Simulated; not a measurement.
Calculated with an electronic-structure code (gas phase, PBE0-D4/def2-TZVP geometries, no zero-point term in ΔE). CBS: MP2 limit from def2 TZ/QZ plus the TZ coupled-cluster correction, frozen cores. Functionals use def2-TZVPP. B3LYP here is the variant with VWN-RPA as its local correlation; programs differ in this. One conformer a species, not always the lowest.

`[AlH2][O]CCCl` + `C[CH2][AlH2]` → `C[CH]([AlH2])CCl` + `C[O][AlH2]`  (formal exchange of groups at a C–C bond)

`[AlH2][O]CCCl`:

Z-matrix (Å, degrees):
```
C
O 1 1.397
C 1 1.514 2 108.9
H 1 1.096 2 109.8 3 119.3
H 1 1.098 2 112.3 3 -121.2
Al 2 1.692 1 133.6 3 123.4
Cl 3 1.779 1 110.2 2 177.9
H 3 1.089 1 110.7 2 58.7
H 3 1.090 1 111.1 2 -63.0
H 6 1.583 2 118.2 1 -0.7
H 6 1.575 2 115.9 1 179.6
```

`C[CH2][AlH2]`:

Z-matrix (Å, degrees):
```
C
C 1 1.528
H 1 1.093 2 111.7
H 1 1.094 2 112.2 3 120.4
H 1 1.093 2 111.7 3 -119.2
Al 2 1.958 1 116.9 3 59.6
H 2 1.099 1 110.4 3 -177.4
H 2 1.099 1 110.4 3 -63.2
H 6 1.592 2 121.0 1 -0.5
H 6 1.592 2 119.8 1 179.5
```

`C[CH]([AlH2])CCl`:

Cartesian coordinates in Å:
```
C -0.086 0.229 -1.436
C 0.367 0.058 0.014
Al -0.349 1.486 1.181
C 0.084 -1.311 0.568
Cl 0.951 -2.632 -0.316
H 0.415 -0.488 -2.093
H 0.131 1.233 -1.810
H -1.163 0.065 -1.542
H 1.456 0.219 0.056
H -0.877 1.154 2.643
H -0.353 2.975 0.632
H -0.973 -1.573 0.497
H 0.397 -1.417 1.607
```

`C[O][AlH2]`:

Cartesian coordinates in Å:
```
C 0.402 -0.986 -0.676
O -0.139 0.296 -0.551
Al -0.527 1.284 0.759
H -0.291 -1.636 -1.220
H 0.613 -1.451 0.295
H 1.339 -0.946 -1.243
H -0.262 0.743 2.225
H -1.135 2.696 0.412
```

```tsv
level	ΔE (kcal/mol)
r2SCAN-D4	2.5
PBE0-D4	2.6
B3LYP-D4	2.4
r2SCAN	2.7
MP2/def2-TZVPP	2.2
CCSD/def2-TZVPP	3.3
HF/def2-QZVPP	5.2
MP2/def2-QZVPP	2.2
```

Problem. What does CCSD(T)/CBS give? (Estimate.)

Solution. The calculation gave: +2.8 kcal/mol. The listed levels differ from it by -0.3, -0.2, -0.4, -0.1, -0.6, 0.5, 2.4, -0.6 kcal/mol.

Largest T1 diagnostic among the species: 0.012.

The D4 term adds −1.2 kcal/mol with B3LYP and −0.6 kcal/mol with PBE0; it sums over pairs of atoms, weighted by their polarisabilities, and B3LYP, whose exchange is more repulsive, gets the larger term. In def2-TZVPP, CCSD(T) changes the Hartree–Fock value by −2.3 kcal/mol (the triples alone add −0.4 kcal/mol) and MP2 changes it by −3.0 kcal/mol.

CCSD(T)/CBS has its own doubt, a few kJ/mol and more with outer-core shells, so smaller differences from it don't rank the levels.

Wall-clock times of runs on species here (8 to 13 atoms): PBE0-D4/def2-TZVPP single point (4 runs), 0.9 to 4.4 s each; r2SCAN-D4/def2-TZVPP single point (4 runs), 1.6 to 6.5 s each; B3LYP-D4/def2-TZVPP single point (4 runs), 1.1 to 7 s each; PBE0-D4/def2-TZVP relaxation (4 runs), 7 to 78 s each; PBE0-D4/def2-TZVP vibrational analysis (3 runs), 27 s to 3.1 min each; CCSD(T)/def2-TZVPP single point (4 runs), 10 s to 3.9 min each. They ran on 2 to 4 threads of Arm Neoverse V1 or Arm Neoverse V2 (where recorded). Some hosts were shared, and the program was a development build.
